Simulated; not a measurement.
Total energies of CHCl2NSn (`N#[C][SnH]([Cl])[Cl]`).

```xyz
6

N     1.5966   -0.0058    2.1595
C     0.9411   -0.0197    1.2126
Sn   -0.2130   -0.0650   -0.5375
Cl   -0.8620    2.1003   -0.9392
Cl   -2.0870   -1.2961   -0.0438
H     0.6243   -0.7136   -1.8517
```

The species carries charge 0 and has multiplicity 1. Correlated methods include outer-core shells of Sn, which these sets cover unevenly. Sn: def2 effective core potential. All single points use the PBE0-D4/def2-TZVP geometry. Basis def2-TZVPP, the Gaussian-basis code of the program.

RPA on PBE orbitals: Hartree–Fock energy of these orbitals -1225.32955 Eh, correlation -1.56292 Eh (frozen core).

| functional | kind | energy without D4 (Eh) | D4 term (kJ/mol) |
| --- | --- | --- | --- |
| LDA (SPW92) | LDA | -1224.17866 | – |
| PBE | GGA | -1227.79674 | -18.9 |
| revPBE | GGA | -1228.13784 | -43.5 |
| BLYP | GGA | -1228.20725 | -39.3 |
| r2SCAN | meta-GGA | -1228.25607 | -4.5 |
| B97M-V | meta-GGA with VV10 | -1228.04784 | – |
| PBE0 | global hybrid, 25 % exact exchange | -1227.87892 | -16.4 |
| B3LYP | global hybrid, 20 % | -1228.38783 | -30.9 |
| r2SCANh | meta-GGA hybrid, 10 % | -1228.23497 | -4.9 |
| r2SCAN0 | meta-GGA hybrid, 25 % | -1228.20471 | -5.5 |
| HSE06 (plane-wave form) | screened hybrid | -1227.85738 | -15.6 |
| BHLYP | global hybrid, 50 % | -1228.16343 | -28.5 |
| CAM-B3LYP | range-separated hybrid | -1228.25466 | -17.2 |
| LC-ωPBE | long-range corrected hybrid | -1227.99817 | – |
| ωB97X-V | range-separated hybrid GGA with VV10 | -1228.10597 | – |
| ωB97M-V | range-separated hybrid meta-GGA with VV10 | -1228.17549 | – |
| B2PLYP | double hybrid | -1227.75372 | – |
| PBE-QIDH | double hybrid | -1227.50480 | – |

B3LYP takes the VWN-RPA correlation (the form of Gaussian; ORCA's B3LYP/G). HSE06 is the plane-wave form, built on full-range PBE exchange. The double hybrids freeze the cores in their second-order part.

LC-ωPBE has ω = 0.4 bohr⁻¹.

Wall times of runs on this molecule (6 atoms): LC-wPBE/def2-TZVPP single point, 2.5 s; PBE0-D4/def2-TZVPP single point, 3.1 s; B97M-V/def2-TZVPP single point, 7.5 s; wB97M-V/def2-TZVPP single point, 12 s; PBE0-D4/def2-TZVP relaxation, 23 s; PBE0-D4/def2-TZVP vibrational analysis, 1.8 min. They ran on 4 threads of Arm Neoverse V1. The hosts were shared, and the program was a development build.
